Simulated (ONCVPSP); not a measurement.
**Plane-wave convergence, ONCV potential for osmium (Os)**

| Property | Result |
| --- | --- |
| Element | Os |
| Generator | ONCVPSP 4.0.1 |
| Type | optimised norm-conserving Vanderbilt (ONCV) |
| Functional | PW91 |
| Relativity | scalar-relativistic |
| Frozen core | [Kr] 4d10 |
| Valence charge | 30 |
| Reference configuration | 4f14 5s2 5p6 5d6.5 6s1.5 |
| Partial waves | 5s+6s: rc 1.95 bohr, ncon 4, nbas 7, qcut 6.8 1/bohr, 3 projectors, debl 1.7 Ha; 5p: rc 1.25 bohr, ncon 4, nbas 7, qcut 5.8 1/bohr, 2 projectors, debl 2.3 Ha; 5d: rc 2.20 bohr, ncon 4, nbas 9, qcut 6.8 1/bohr, 1 projector; 4f: rc 0.65 bohr, ncon 3, nbas 7, qcut 26.1 1/bohr, 1 projector |
| Local potential | polynomial inside 0.60 bohr (lpopt 5, dvloc0 3 Ha) |
| Core correction | Teter function, fcfact 5, rcfact 1.7 |

**Question.** For each optimised wave give the share of its norm inside rc, the residual kinetic energy above qcut (Ha) and the cutoffs (Ha) for errors of 10, 1, 0.1 and 0.01 mHa per electron.

**Answer.**

```
         wave  norm inside rc  residual KE  10 mHa  1 mHa  0.1 mHa  0.01 mHa
           5s           0.990      3.6e-07     5.6   13.1     17.0      19.6
           6s           0.142      3.3e-06     5.2   14.2     18.4      21.7
s projector 3           0.205      2.7e-05    11.7   17.9     21.4      27.8
           5p           0.622      2.2e-02    33.5   85.2    100.2     139.1
p projector 2           0.083      7.0e-03    10.7   39.9     83.6     132.4
           5d           0.732      5.5e-07    12.1   15.5     18.4      20.5
           4f           0.711      9.7e-06   255.9  288.9    314.4     339.7
```

The occupied waves need 289 Ha and 314 Ha for 1 and 0.1 mHa. Note: ghosts flagged at negative energy: s at -540.5 eV, p at -157.9 eV; GHOST(+) flagged for d at 16.8 eV. A true bound ghost makes a file unfit for plane-wave use.

Run time: the ONCVPSP run behind this needed 6 s of wall time on one thread (processor not recorded).
